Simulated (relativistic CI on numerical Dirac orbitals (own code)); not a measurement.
Electric-dipole transitions in Cf³⁷⁺

Method of calculation: Dirac-Coulomb-Breit CI, orbitals from a KLI potential per configuration, model QED (radiative potential, 1s self-energy scaled to tabulated hydrogen-like ionisation energies), unscaled Slater integrals (own radial code, finite nucleus).

Configurations in the expansion (outside the closed core [Kr]): 4d¹⁰4f¹⁴5s, 4d¹⁰4f¹⁴5p, 4d¹⁰4f¹⁴5d, 4d¹⁰4f¹³5s², 4d¹⁰4f¹⁴5f, 4d¹⁰4f¹²5s5p², 4d¹⁰4f¹³5s5p, 4d¹⁰4f¹⁴5g, 4d¹⁰4f¹³5p², 4d¹⁰4f¹²5s²5p, 4d¹⁰4f¹²5s5d², 4d¹⁰4f¹³5p5d, 4d¹⁰4f¹³5s5d, 4d¹⁰4f¹⁴6s, 4d¹⁰4f¹²5s²5d, 4d⁹4f¹⁴5s². Levels of other configurations are missing.

```csv
λ vac (Å),Lower,Upper,A (s⁻¹),E lower (eV),E upper (eV)
30.224,4d¹⁰4f¹³5s² ²F°7/2 [4],4d⁹4f¹⁴5s² ²D5/2 [148],4.38e+12,226.715,636.934
50.174,4d¹⁰4f¹³5s5p ⁴D7/2 [6],4d¹⁰4f¹³5s5d ⁴F°7/2 [60],1.08e+12,298.711,545.819
50.446,4d¹⁰4f¹³5s5p ⁴D7/2 [6],4d¹⁰4f¹³5s5d ²H°9/2 [57],8.38e+11,298.711,544.487
50.665,4d¹⁰4f¹³5s5p ²G7/2 [7],4d¹⁰4f¹³5s5d ²G°7/2 [65],1.00e+12,304.527,549.243
50.675,4d¹⁰4f¹³5s5p ⁴G5/2 [10],4d¹⁰4f¹³5s5d ⁴H°7/2 [73],1.19e+12,315.909,560.575
50.775,4d¹⁰4f¹³5s5p ²G7/2 [7],4d¹⁰4f¹³5s5d ⁴G°9/2 [64],8.23e+11,304.527,548.712
50.804,4d¹⁰4f¹³5s5p ²G9/2 [8],4d¹⁰4f¹³5s5d ⁴G°9/2 [64],8.06e+11,304.665,548.712
50.818,4d¹⁰4f¹³5p² ²F°5/2 [17],4d¹⁰4f¹³5p5d ²F5/2 [178],2.09e+12,408.793,652.768
50.828,4d¹⁰4f¹³5p² ²F°7/2 [16],4d¹⁰4f¹³5p5d ²F7/2 [141],2.15e+12,391.261,635.191
50.904,4d¹⁰4f¹³5s5p ⁴D7/2 [6],4d¹⁰4f¹³5s5d ⁴P°5/2 [56],1.08e+12,298.711,542.273
50.947,4d¹⁰4f¹³5s5p ²D5/2 [9],4d¹⁰4f¹³5s5d ²F°5/2 [63],1.33e+12,305.047,548.407
51.151,4d¹⁰4f¹³5p² ²F°5/2 [17],4d¹⁰4f¹³5p5d ²G7/2 [171],1.37e+12,408.793,651.182
51.220,4d¹⁰4f¹³5s5p ²G7/2 [12],4d¹⁰4f¹³5s5d ²H°9/2 [83],1.69e+12,321.867,563.927
51.264,4d¹⁰4f¹³5p² ²F°7/2 [16],4d¹⁰4f¹³5p5d ²G9/2 [134],1.98e+12,391.261,633.113
51.265,4d¹⁰4f¹³5s5p ²G9/2 [8],4d¹⁰4f¹³5s5d ⁴H°11/2 [62],1.75e+12,304.665,546.515
51.401,4d¹⁰4f¹³5p² ²F°7/2 [16],4d¹⁰4f¹³5p5d ²D5/2 [133],1.98e+12,391.261,632.473
51.404,4d¹⁰4f¹³5s5p ²D5/2 [9],4d¹⁰4f¹³5s5d ²P°3/2 [61],1.78e+12,305.047,546.244
51.669,4d¹⁰4f¹³5s5p ²G7/2 [7],4d¹⁰4f¹³5s5d ²H°9/2 [57],5.39e+11,304.527,544.487
52.129,4d¹⁰4f¹⁴5p ²P°1/2 [2],4d¹⁰4f¹⁴5d ²D3/2 [11],1.29e+12,81.597,319.438
60.337,4d¹⁰4f¹³5s5p ⁴G11/2 [18],4d¹⁰4f¹³5p² ⁴G°11/2 [117],6.22e+11,412.044,617.532
61.022,4d¹⁰4f¹³5s5p ⁴D7/2 [6],4d¹⁰4f¹³5p² ²G°7/2 [41],3.87e+11,298.711,501.891
61.673,4d¹⁰4f¹³5s² ²F°7/2 [4],4d¹⁰4f¹³5s5p ²F7/2 [26],1.17e+12,226.715,427.749
61.705,4d¹⁰4f¹³5s² ²F°5/2 [5],4d¹⁰4f¹³5s5p ²F5/2 [33],1.18e+12,243.674,444.603
61.880,4d¹⁰4f¹³5s5p ⁴D7/2 [6],4d¹⁰4f¹³5p² ⁴F°9/2 [36],5.86e+11,298.711,499.074
62.231,4d¹⁰4f¹³5s5p ²G9/2 [8],4d¹⁰4f¹³5p² ²G°9/2 [43],3.31e+11,304.665,503.898
62.283,4d¹⁰4f¹³5s² ²F°5/2 [5],4d¹⁰4f¹³5s5p ²G7/2 [32],1.13e+12,243.674,442.740
62.398,4d¹⁰4f¹³5s² ²F°7/2 [4],4d¹⁰4f¹³5s5p ²G9/2 [24],1.11e+12,226.715,425.413
62.582,4d¹⁰4f¹³5s² ²F°7/2 [4],4d¹⁰4f¹³5s5p ²D5/2 [23],1.03e+12,226.715,424.832
62.685,4d¹⁰4f¹³5s5p ²F7/2 [26],4d¹⁰4f¹³5p² ²F°7/2 [132],1.01e+12,427.749,625.538
62.717,4d¹⁰4f¹³5s² ²F°5/2 [5],4d¹⁰4f¹³5s5p ²D3/2 [31],1.04e+12,243.674,441.362
63.270,4d¹⁰4f¹³5s5p ²G9/2 [8],4d¹⁰4f¹³5p² ²H°11/2 [38],5.01e+11,304.665,500.625
63.283,4d¹⁰4f¹³5s5p ²G7/2 [12],4d¹⁰4f¹³5p² ²H°9/2 [46],4.98e+11,321.867,517.786
63.781,4d¹⁰4f¹⁴5s ²S1/2 [1],4d¹⁰4f¹⁴5p ²P°3/2 [3],7.81e+11,0.000,194.390
64.453,4d¹⁰4f¹³5s5p ²G7/2 [32],4d¹⁰4f¹³5p² ²G°9/2 [140],1.08e+12,442.740,635.105
64.535,4d¹⁰4f¹³5s5p ²G9/2 [24],4d¹⁰4f¹³5p² ⁴G°11/2 [117],1.04e+12,425.413,617.532
71.142,4d¹⁰4f¹⁴5d ²D3/2 [11],4d¹⁰4f¹⁴5f ²F°5/2 [34],7.51e+11,319.438,493.715
78.290,4d¹⁰4f¹⁴5d ²D5/2 [15],4d¹⁰4f¹⁴5f ²F°7/2 [35],7.06e+11,340.685,499.049
81.551,4d¹⁰4f¹³5s5p ⁴F7/2 [30],4d¹⁰4f¹³5s5d ⁴G°9/2 [109],4.59e+11,432.352,584.384
81.619,4d¹⁰4f¹³5s5p ⁴F9/2 [22],4d¹⁰4f¹³5s5d ⁴G°11/2 [90],4.28e+11,415.342,567.247
81.709,4d¹⁰4f¹³5s5p ⁴G11/2 [18],4d¹⁰4f¹³5s5d ⁴H°13/2 [82],5.19e+11,412.044,563.783
81.747,4d¹⁰4f¹³5s5p ²G9/2 [28],4d¹⁰4f¹³5s5d ²H°11/2 [106],5.15e+11,430.665,582.333
83.671,4d¹⁰4f¹³5p² ⁴F°9/2 [36],4d¹⁰4f¹³5p5d ⁴G11/2 [163],4.90e+11,499.074,647.254
84.749,4d¹⁰4f¹⁴5p ²P°3/2 [3],4d¹⁰4f¹⁴5d ²D5/2 [15],4.87e+11,194.390,340.685
85.368,4d¹⁰4f¹³5s5p ²G9/2 [24],4d¹⁰4f¹³5s5d ²H°11/2 [95],3.45e+11,425.413,570.648
87.970,4d¹⁰4f¹⁴5f ²F°7/2 [35],4d¹⁰4f¹⁴5g ²G9/2 [154],4.82e+11,499.049,639.989
```

Terms are leading LS components. Brackets give the number of a level in order of energy, since labels repeat. The list gives strong lines, with weight on those to low levels, without lines whose two gauges differ by over a factor of 2.5, among the lowest 200 of 1620 levels, so that lines to higher ones, which can be the strongest, are missing. Levels whose partners in the same complex of configurations lie outside the list can be far off, and so can their lines. Rates are taken at the computed energies, electric ones in the length gauge.

At this charge energies of transitions that change n are usually good to better than 1 %, and those within a shell (Δn = 0) to a few per cent.

LS names give the leading component of a level, which can be under half, so a name can repeat, a term be missing and a line seem to break the LS rules.

The run behind this needed 1.3 s (wall time) on one thread (processor not recorded).
